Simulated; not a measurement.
Reactions of `[SiH3][GaH][Cl]`.

Gas-phase electronic energies from the program, PBE0-D4/def2-TZVP geometries. CCSD(T)/CBS adds triple-zeta CCSD(T) − MP2 to the extrapolated MP2 energy (def2 sets, frozen cores). This one scheme is used for every species. For Br, Ga, Ge outer-core shells are correlated without core-valence functions, which leaves a few kJ/mol of doubt a bond. Scalar relativity is left out up to krypton. One conformer a species, not always the lowest.

(1) Order these by ΔE at CCSD(T)/CBS, lowest first. (An estimate is asked.)
A. `[SiH3][GaH][Cl]` + `BS` → `B[S][GaH][Cl]` + SiH₄
B. `[SiH3][GaH][Cl]` + `BB(C)CCl` → `BB(C)C[SiH3]` + `[Cl][GaH][Cl]`
C. `[SiH3][GaH][Cl]` + `C#CC[SiH3]` → `[SiH3][CH2][GaH][Cl]` + `C#C[SiH3]`
D. `[SiH3][GaH][Cl]` + `[OH][GeH2][Br]` → `[Cl][GaH][Br]` + `[OH][GeH2][SiH3]`
E. `[SiH3][GaH][Cl]` + `CO[SiH2]Cl` → `[SiH3][GaH2]` + `CO[SiH](Cl)Cl`

Largest T1 diagnostic: 0.015, for `BS`.

## Answers

(1) B (-171.9 kJ/mol), A (-64.2 kJ/mol), C (-49.4 kJ/mol), D (-29.7 kJ/mol), E (+29.6 kJ/mol).

Wall-clock times of runs on species here: PBE0-D4/def2-TZVP vibrational analysis (15 runs), 8 s to 3.1 min each. They ran on 2 to 4 threads of various AMD EPYC, Arm Neoverse and Intel Xeon processors (where recorded). Some shared hosts; development build.
